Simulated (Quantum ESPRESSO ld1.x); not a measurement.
Initial-state core-level shifts of the nobelium ion No+ when its valence configuration changes from [Rn] 5f14 7s1. Method: scalar-relativistic Kohn-Sham, LDA (Slater exchange, Perdew-Zunger correlation), spin-polarised, spherical densities, point nucleus; open shells are filled with parallel spins first; computed with ld1.x of Quantum ESPRESSO 7.5. Shifts are changes of the shell-averaged eigenvalues in eV (positive: less bound).

| valence | 3s | 3d | 5p | 6s |
|---|---|---|---|---|
| 5f14 7p1 | -1.888 | -1.888 | -1.901 | -1.951 |
| 5f14 6d1 | +0.717 | +0.721 | +0.740 | +0.828 |
| 5f13 7s2 | -7.591 | -7.586 | -7.385 | -5.701 |
| 5f13 6d1 7s1 | -6.307 | -6.297 | -6.085 | -4.331 |
| 5f13.5 7s1 7p0.5 | -4.588 | -4.585 | -4.508 | -3.737 |
| 5f12.5 7s1 7p1.5 | -14.276 | -14.268 | -13.918 | -11.247 |
| 5f13 7s1 7p1 | -9.352 | -9.347 | -9.154 | -7.490 |
| 5f14 6d0.5 7s0.5 | +0.380 | +0.382 | +0.391 | +0.437 |
| 5f12 7s2 7p1 | -17.762 | -17.751 | -17.197 | -13.424 |

Run times: 10 timed runs behind this took 2.2 to 3.4 s of wall time each (median 2.8 s), on one thread (processor not recorded).
